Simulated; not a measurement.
**Nudged elastic band run: CH₅AlClF₃**

input.yaml

```yaml
crystal:
  periodic: [false, false, false]
  atoms:
    - { symbol: Al, position_ang: [0.144232, -0.370231, 0.498641] }
    - { symbol: Cl, position_ang: [-1.129982, 1.313035, 1.190739] }
    - { symbol: C, position_ang: [-0.739518, -1.815528, -0.434137] }
    - { symbol: F, position_ang: [1.365267, -0.60745, 1.617122] }
    - { symbol: H, position_ang: [1.099179, 1.662542, -0.595645] }
    - { symbol: F, position_ang: [1.085727, 0.666022, -0.797094] }
    - { symbol: H, position_ang: [0.098462, 2.620871, 0.475819] }
    - { symbol: F, position_ang: [0.84797, 2.893585, -0.094233] }
    - { symbol: H, position_ang: [-1.424656, -1.448561, -1.216511] }
    - { symbol: H, position_ang: [-0.009819, -2.491237, -0.912091] }
    - { symbol: H, position_ang: [-1.336761, -2.423147, 0.267392] }
basis:
  gaussian: { orbitals: def2-SVP }
hamiltonian:
  xc: b3lyp
neb:
  order_check: false
  images: 9
  f_tol: 0.05
  max_iterations: 52
  final_atoms:
    - { symbol: Al, position_ang: [0.40828339, -0.45545392, 0.34071982] }
    - { symbol: Cl, position_ang: [-1.05943027, 1.35667408, 1.14083367] }
    - { symbol: C, position_ang: [-0.75062377, -1.79951132, -0.42584305] }
    - { symbol: F, position_ang: [1.35983535, -0.71127107, 1.68883419] }
    - { symbol: H, position_ang: [1.1594165, 2.05265501, -0.57011312] }
    - { symbol: F, position_ang: [1.23270231, 0.61333142, -0.75016345] }
    - { symbol: H, position_ang: [-0.22504621, 2.28475475, 0.55115882] }
    - { symbol: F, position_ang: [0.83423181, 2.90981845, -0.22501239] }
    - { symbol: H, position_ang: [-1.40024498, -1.38220683, -1.2133264] }
    - { symbol: H, position_ang: [-0.15976651, -2.61433914, -0.87903372] }
    - { symbol: H, position_ang: [-1.39925662, -2.25455043, 0.34194765] }
  initial_path:
    images:
      - { positions_ang: [[0.144232, -0.370231, 0.498641], [-1.129982, 1.313035, 1.190739], [-0.739518, -1.815528, -0.434137], [1.365267, -0.60745, 1.617122], [1.099179, 1.662542, -0.595645], [1.085727, 0.666022, -0.797094], [0.098462, 2.620871, 0.475819], [0.84797, 2.893585, -0.094233], [-1.424656, -1.448561, -1.216511], [-0.009819, -2.491237, -0.912091], [-1.336761, -2.423147, 0.267392]] }
      - { positions_ang: [[0.15463291, -0.40765295, 0.509911], [-1.14433151, 1.36247998, 1.17985934], [-0.75062577, -1.83919993, -0.43597049], [1.33221244, -0.59779949, 1.66503602], [1.14275307, 1.70225298, -0.59272734], [1.13915843, 0.66723829, -0.78024422], [0.07580059, 2.62213462, 0.46467154], [0.86386506, 2.90366027, -0.12510437], [-1.48809071, -1.46594139, -1.13501192], [-0.05290991, -2.44330321, -0.99332568], [-1.2723636, -2.50396819, 0.24290812]] }
      - { positions_ang: [[0.16503382, -0.4450749, 0.521181], [-1.15868102, 1.41192497, 1.16897968], [-0.76173354, -1.86287185, -0.43780399], [1.29915788, -0.58814897, 1.71295004], [1.18632714, 1.74196397, -0.58980967], [1.19258986, 0.66845458, -0.76339445], [0.05313918, 2.62339823, 0.45352409], [0.87976012, 2.91373555, -0.15597575], [-1.55152542, -1.48332178, -1.05351283], [-0.09600083, -2.39536941, -1.07456036], [-1.20796619, -2.58478938, 0.21842424]] }
      - { positions_ang: [[0.17543472, -0.48249685, 0.53245099], [-1.17303053, 1.46136995, 1.15810002], [-0.77284131, -1.88654378, -0.43963748], [1.26610331, -0.57849846, 1.76086406], [1.22990121, 1.78167495, -0.58689201], [1.2460213, 0.66967087, -0.74654467], [0.03047778, 2.62466185, 0.44237663], [0.89565518, 2.92381082, -0.18684712], [-1.61496013, -1.50070217, -0.97201375], [-0.13909174, -2.34743562, -1.15579504], [-1.14356879, -2.66561057, 0.19394036]] }
      - { positions_ang: [[0.18583563, -0.5199188, 0.54372099], [-1.18738004, 1.51081494, 1.14722036], [-0.78394908, -1.91021571, -0.44147097], [1.23304875, -0.56884794, 1.80877808], [1.27347528, 1.82138593, -0.58397434], [1.29945273, 0.67088716, -0.72969489], [0.00781637, 2.62592547, 0.43122917], [0.91155024, 2.93388609, -0.21771849], [-1.67839484, -1.51808257, -0.89051467], [-0.18218266, -2.29950182, -1.23702971], [-1.07917138, -2.74643175, 0.16945648]] }
      - { positions_ang: [[0.19623654, -0.55734076, 0.55499099], [-1.20172955, 1.56025992, 1.1363407], [-0.79505685, -1.93388763, -0.44330447], [1.19999419, -0.55919743, 1.8566921], [1.31704935, 1.86109692, -0.58105668], [1.35288416, 0.67210345, -0.71284512], [-0.01484504, 2.62718908, 0.42008172], [0.9274453, 2.94396136, -0.24858987], [-1.74182955, -1.53546296, -0.80901559], [-0.22527357, -2.25156803, -1.31826439], [-1.01477398, -2.82725294, 0.1449726]] }
      - { positions_ang: [[0.23864591, -0.53696339, 0.51213675], [-1.17326969, 1.51954275, 1.13723929], [-0.78617024, -1.90701237, -0.43981218], [1.23196242, -0.58961215, 1.82312052], [1.28552278, 1.89940854, -0.57886797], [1.32884779, 0.66034905, -0.72030878], [-0.05688527, 2.55870222, 0.44629714], [0.9088026, 2.93713278, -0.24387437], [-1.67351263, -1.50481173, -0.88987775], [-0.21217216, -2.32412225, -1.23041826], [-1.09167051, -2.71271244, 0.18436761]] }
      - { positions_ang: [[0.28105528, -0.51658602, 0.46928252], [-1.14480984, 1.47882559, 1.13813789], [-0.77728362, -1.88013711, -0.4363199], [1.26393065, -0.62002688, 1.78954894], [1.25399621, 1.93772015, -0.57667926], [1.30481142, 0.64859464, -0.72777245], [-0.09892551, 2.49021535, 0.47251256], [0.8901599, 2.9303042, -0.23915888], [-1.60519572, -1.47416051, -0.97073991], [-0.19907075, -2.39667647, -1.14257212], [-1.16856703, -2.59817194, 0.22376262]] }
      - { positions_ang: [[0.32346465, -0.49620865, 0.42642829], [-1.11634998, 1.43810842, 1.13903648], [-0.768397, -1.85326184, -0.43282762], [1.29589889, -0.65044161, 1.75597735], [1.22246964, 1.97603177, -0.57449055], [1.28077505, 0.63684023, -0.73523612], [-0.14096574, 2.42172848, 0.49872798], [0.87151721, 2.92347561, -0.23444338], [-1.53687881, -1.44350928, -1.05160207], [-0.18596934, -2.4692307, -1.05472599], [-1.24546356, -2.48363143, 0.26315763]] }
      - { positions_ang: [[0.36587402, -0.47583129, 0.38357405], [-1.08789013, 1.39739125, 1.13993508], [-0.75951039, -1.82638658, -0.42933533], [1.32786712, -0.68085634, 1.72240577], [1.19094307, 2.01434339, -0.57230184], [1.25673868, 0.62508583, -0.74269978], [-0.18300597, 2.35324162, 0.5249434], [0.85287451, 2.91664703, -0.22972789], [-1.46856189, -1.41285806, -1.13246423], [-0.17286792, -2.54178492, -0.96687986], [-1.32236009, -2.36909093, 0.30255264]] }
      - { positions_ang: [[0.40828339, -0.45545392, 0.34071982], [-1.05943027, 1.35667408, 1.14083367], [-0.75062377, -1.79951132, -0.42584305], [1.35983535, -0.71127107, 1.68883419], [1.1594165, 2.05265501, -0.57011312], [1.23270231, 0.61333142, -0.75016345], [-0.22504621, 2.28475475, 0.55115882], [0.83423181, 2.90981845, -0.22501239], [-1.40024498, -1.38220683, -1.2133264], [-0.15976651, -2.61433914, -0.87903372], [-1.39925662, -2.25455043, 0.34194765]] }
```

Run as:

```bash
$ dft run input.yaml --threads 2 --pin off --max-ram 3072MiB --backend cpu --events-out ev --progress --plain --runs-dir out
```

Output, in part (warnings, iteration lines, the closing report on the highest movable image, with atoms numbered from 0):

```
NEB end point (image 0): max|allowed force component| = 1.364e-2 eV/Å (the criterion of neb.relax_end_points is 1.000e-2)
NEB end point (image 10): max|allowed force component| = 1.786e-2 eV/Å (the criterion of neb.relax_end_points is 1.000e-2)
NEB iter   1: max|band force component| = 2.344e0 eV/Å  barrier→ = 1.0840 eV  barrier← = 0.9839 eV  Δτ_max = 0.2000 Å  (290 SCF iters)
NEB iter   2: max|band force component| = 1.510e0 eV/Å  barrier→ = 0.2675 eV  barrier← = 0.1674 eV  Δτ_max = 0.1747 Å  (261 SCF iters)
NEB iter   3: max|band force component| = 8.276e-1 eV/Å  barrier→ = 0.1656 eV  barrier← = 0.0655 eV  Δτ_max = 0.1340 Å  (257 SCF iters)
NEB iter   4: max|band force component| = 3.874e-1 eV/Å  barrier→ = 0.1313 eV  barrier← = 0.0312 eV  CI = image 7  Δτ_max = 0.0504 Å  (258 SCF iters)
NEB iter   5: max|band force component| = 2.755e-1 eV/Å  barrier→ = 0.1285 eV  barrier← = 0.0284 eV  CI = image 7  Δτ_max = 0.1805 Å  (262 SCF iters)
NEB iter   6: max|band force component| = 5.158e-1 eV/Å  barrier→ = 0.1264 eV  barrier← = 0.0263 eV  CI = image 7  Δτ_max = 0.0908 Å  (257 SCF iters)
NEB iter   7: max|band force component| = 3.689e-1 eV/Å  barrier→ = 0.1256 eV  barrier← = 0.0255 eV  CI = image 7  Δτ_max = 0.0906 Å  (264 SCF iters)
NEB iter   8: max|band force component| = 5.744e-1 eV/Å  barrier→ = 0.1249 eV  barrier← = 0.0248 eV  CI = image 7  Δτ_max = 0.0454 Å  (263 SCF iters)
NEB iter   9: max|band force component| = 1.550e-1 eV/Å  barrier→ = 0.1243 eV  barrier← = 0.0242 eV  CI = image 7  Δτ_max = 0.0439 Å  (255 SCF iters)
NEB iter  10: max|band force component| = 9.260e-2 eV/Å  barrier→ = 0.1237 eV  barrier← = 0.0236 eV  CI = image 7  Δτ_max = 0.0912 Å  (252 SCF iters)
NEB iter  11: max|band force component| = 1.149e-1 eV/Å  barrier→ = 0.1233 eV  barrier← = 0.0232 eV  CI = image 7  Δτ_max = 0.0454 Å  (256 SCF iters)
NEB iter  12: max|band force component| = 1.467e-1 eV/Å  barrier→ = 0.1231 eV  barrier← = 0.0230 eV  CI = image 7  Δτ_max = 0.0228 Å  (261 SCF iters)
NEB iter  13: max|band force component| = 8.211e-2 eV/Å  barrier→ = 0.1230 eV  barrier← = 0.0229 eV  CI = image 7  Δτ_max = 0.0455 Å  (250 SCF iters)
NEB iter  14: max|band force component| = 2.846e-1 eV/Å  barrier→ = 0.1230 eV  barrier← = 0.0229 eV  CI = image 7  Δτ_max = 0.0228 Å  (243 SCF iters)
NEB iter  15: max|band force component| = 2.310e-1 eV/Å  barrier→ = 0.1230 eV  barrier← = 0.0229 eV  CI = image 7  Δτ_max = 0.0228 Å  (238 SCF iters)
NEB iter  16: max|band force component| = 3.982e-1 eV/Å  barrier→ = 0.1230 eV  barrier← = 0.0229 eV  CI = image 7  Δτ_max = 0.0114 Å  (242 SCF iters)
NEB iter  17: max|band force component| = 4.136e-2 eV/Å  barrier→ = 0.1229 eV  barrier← = 0.0229 eV  CI = image 7  Δτ_max = 0.0000 Å  (474 SCF iters)
Total energy: -28381.98177906 eV, -1043.0185923824 hartree
Atom 0 at     0.337814    -0.408426     0.396308 Å, force     0.001626     0.000236     0.000372 eV/Å
Atom 1 at    -1.028779     1.352047     1.178036 Å, force    -0.000108    -0.000575     0.001721 eV/Å
Atom 2 at    -0.745080    -1.776895    -0.435822 Å, force    -0.000991    -0.000185    -0.000763 eV/Å
Atom 3 at     1.386920    -0.695970     1.665319 Å, force    -0.000726    -0.000367     0.000281 eV/Å
Atom 4 at     1.096213     1.901043    -0.551314 Å, force    -0.000065    -0.000013    -0.000617 eV/Å
Atom 5 at     1.207172     0.651120    -0.741146 Å, force    -0.000096     0.000496     0.001093 eV/Å
Atom 6 at    -0.109283     2.343827     0.490814 Å, force     0.000088    -0.000045    -0.000776 eV/Å
Atom 7 at     0.758657     2.830699    -0.189736 Å, force    -0.000028     0.000165    -0.001156 eV/Å
Atom 8 at    -1.386939    -1.368784    -1.233850 Å, force     0.000199     0.000142     0.000015 eV/Å
Atom 9 at    -0.114912    -2.564299    -0.882815 Å, force     0.000210     0.000174     0.000038 eV/Å
Atom 10 at    -1.401682    -2.264460     0.304207 Å, force    -0.000110    -0.000027    -0.000207 eV/Å
Dipole moment:    -0.247300     0.203337    -0.302805 e Å
```

The run converged. A vibrational analysis at the climbing image gives one clearly imaginary mode, 435i cm⁻¹: a first-order saddle point. The orbitals stay closed-shell, which can raise the energy where a bond breaks towards radicals; this wasn't checked here.

Final band (atoms are numbered from 1 in the order of the input):

```json
{"image": "0", "path coordinate (Å)": "0.00", "energy (kcal/mol)": "0.0", "H7–F8 (Å)": "0.98", "Cl2–H7 (Å)": "1.93", "H5–F8 (Å)": "1.35"}
{"image": "1", "path coordinate (Å)": "0.11", "energy (kcal/mol)": "0.0", "H7–F8 (Å)": "0.98", "Cl2–H7 (Å)": "1.94", "H5–F8 (Å)": "1.35"}
{"image": "2", "path coordinate (Å)": "0.23", "energy (kcal/mol)": "0.0", "H7–F8 (Å)": "0.98", "Cl2–H7 (Å)": "1.92", "H5–F8 (Å)": "1.35"}
{"image": "3", "path coordinate (Å)": "0.35", "energy (kcal/mol)": "0.1", "H7–F8 (Å)": "0.99", "Cl2–H7 (Å)": "1.89", "H5–F8 (Å)": "1.33"}
{"image": "4", "path coordinate (Å)": "0.46", "energy (kcal/mol)": "0.4", "H7–F8 (Å)": "1.00", "Cl2–H7 (Å)": "1.82", "H5–F8 (Å)": "1.29"}
{"image": "5", "path coordinate (Å)": "0.58", "energy (kcal/mol)": "1.3", "H7–F8 (Å)": "1.04", "Cl2–H7 (Å)": "1.72", "H5–F8 (Å)": "1.21"}
{"image": "6", "path coordinate (Å)": "0.69", "energy (kcal/mol)": "2.4", "H7–F8 (Å)": "1.11", "Cl2–H7 (Å)": "1.62", "H5–F8 (Å)": "1.12"}
{"image": "7", "path coordinate (Å)": "0.81", "energy (kcal/mol)": "2.8", "H7–F8 (Å)": "1.21", "Cl2–H7 (Å)": "1.52", "H5–F8 (Å)": "1.05"}
{"image": "8", "path coordinate (Å)": "0.91", "energy (kcal/mol)": "2.6", "H7–F8 (Å)": "1.30", "Cl2–H7 (Å)": "1.45", "H5–F8 (Å)": "1.01"}
{"image": "9", "path coordinate (Å)": "1.02", "energy (kcal/mol)": "2.4", "H7–F8 (Å)": "1.39", "Cl2–H7 (Å)": "1.40", "H5–F8 (Å)": "0.99"}
{"image": "10", "path coordinate (Å)": "1.12", "energy (kcal/mol)": "2.3", "H7–F8 (Å)": "1.45", "Cl2–H7 (Å)": "1.38", "H5–F8 (Å)": "0.98"}
```

The run took 8.7 min on 2 threads of Arm Neoverse V1, with other jobs on the host, peak memory 0.29 GiB.
